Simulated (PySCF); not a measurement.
Species: C7H8FO (doublet state).
Z-matrix (Å and degrees, GFN2-xTB geometry), rows numbered from 1:
```
C 
C   1  1.3314
C   2  1.4502  1  126.18
C   3  1.4479  2  123.19  1    27.11
C   4  1.3325  3  125.93  2    23.45
C   3  1.3725  2  119.25  1  -153.46
O   6  1.3337  3  121.61  2     0.66
C   7  1.3191  6  124.07  3  -170.54
F   8  1.3566  7  117.47  6   -17.51
H   1  1.0761  2  122.31  3     0.38
H   1  1.0766  2  121.11  3   178.62
H   2  1.0832  1  119.15  3  -176.01
H   4  1.0833  3  115.05  2  -160.16
H   5  1.0760  4  121.19  3   178.53
H   5  1.0756  4  122.14  3     0.33
H   6  1.0836  3  121.00  2  -179.57
H   8  1.0778  7  116.37  6  -157.41
```

The hyperfine couplings belong to this conformer and change with its torsions.

As a line formula: `C=CC(C=C)=CO[CH]F` [radical].

Level of theory: UKS B3LYP, pcH-1 on C F H O, non-relativistic, mean-field spin-orbit, GIAO in PySCF. One conformer (not necessarily the lowest) at the GFN2-xTB geometry, without solvent, vibrations or thermal averaging. A GFN2-xTB geometry isn't a minimum of the functional, and hyperfine couplings can be far from their values at a DFT geometry. The frame is twisted about the C2–C3 bond at this geometry (dihedral H12–C2–C3–C6 = 23°); couplings at other torsion angles weren't computed. The SCF solution wasn't tested for stability.

Principal values of hyperfine tensors in MHz (contact and dipolar terms together), for some of the nuclei:

```csv
atom,isotope,A1,A2,A3
F9,19F,-13.79,15.44,597.85
O7,17O,-63.38,-0.07,2.73
C6,13C,-34.36,-9.09,-4.97
C3,13C,3.08,4.02,38.49
H17,1H,-16.56,9.30,48.89
C4,13C,-16.22,-7.41,-6.27
C2,13C,-13.83,-6.72,-5.50
C5,13C,1.13,1.55,21.88
```

(1) Give the isotropic coupling of each nucleus in MHz and in mT (g = 2.0033), and the anisotropic part.

(2) What spin density at the nucleus of C6 lies behind its contact coupling (g_N = 1.40482)?

(3) C8 (13C, g_N = 1.40482) isn't in the table. Its spin density at the nucleus is 0.2493 bohr⁻³. What is its contact coupling?

(4) Name the largest traceless tensor T of the table and describe it.

(5) In a single crystal, with the field along each principal axis of the tensor of O7 in turn, what first-order splitting does this nucleus give (isotropic g, quadrupole terms neglected)?

Results:

(1) a_iso = (A1 + A2 + A3)/3, Ti = Ai − a_iso; 1 mT corresponds to 28.039 MHz.

```json
{"atom": "F9", "a_iso (MHz)": "199.83", "a_iso (mT)": "7.127", "T1": "-213.62", "T2": "-184.39", "T3": "398.02"}
{"atom": "O7", "a_iso (MHz)": "-20.24", "a_iso (mT)": "-0.722", "T1": "-43.14", "T2": "20.17", "T3": "22.97"}
{"atom": "C6", "a_iso (MHz)": "-16.14", "a_iso (mT)": "-0.576", "T1": "-18.22", "T2": "7.05", "T3": "11.17"}
{"atom": "C3", "a_iso (MHz)": "15.20", "a_iso (mT)": "0.542", "T1": "-12.12", "T2": "-11.17", "T3": "23.29"}
{"atom": "H17", "a_iso (MHz)": "13.88", "a_iso (mT)": "0.495", "T1": "-30.44", "T2": "-4.58", "T3": "35.01"}
{"atom": "C4", "a_iso (MHz)": "-9.97", "a_iso (mT)": "-0.356", "T1": "-6.25", "T2": "2.55", "T3": "3.70"}
{"atom": "C2", "a_iso (MHz)": "-8.68", "a_iso (mT)": "-0.310", "T1": "-5.14", "T2": "1.96", "T3": "3.18"}
{"atom": "C5", "a_iso (MHz)": "8.19", "a_iso (mT)": "0.292", "T1": "-7.06", "T2": "-6.64", "T3": "13.70"}
```

(2) a_FC = (2μ0/3) gₑ μB g_N μN ρ(0)/(2S·h) = 800.24 MHz × g_N × ρ(0)/(2S), with ρ in bohr⁻³. With a_FC = -16.14 MHz and 2S = 1, ρ(0) = -0.01436 bohr⁻³.

(3) By the same relation, a_FC = 280.3 MHz. Its full tensor has the principal values 206.89, 207.87, 426.01 MHz.

(4) F9: -213.6, -184.4, 398.0 MHz, nearly axial, close to the ratio −1:−1:+2.

(5) 6 lines (I = 5/2), spaced by |A_i|/(g × 13.996): 2.26, 0.00, 0.10 mT along the axes of A1, A2 and A3.

Timing: the PySCF run behind this (17 atoms in its input) took 86 s of wall time on one thread of Arm Neoverse V2, with a peak memory of 0.96 GiB. The host was shared, so the time is rough.
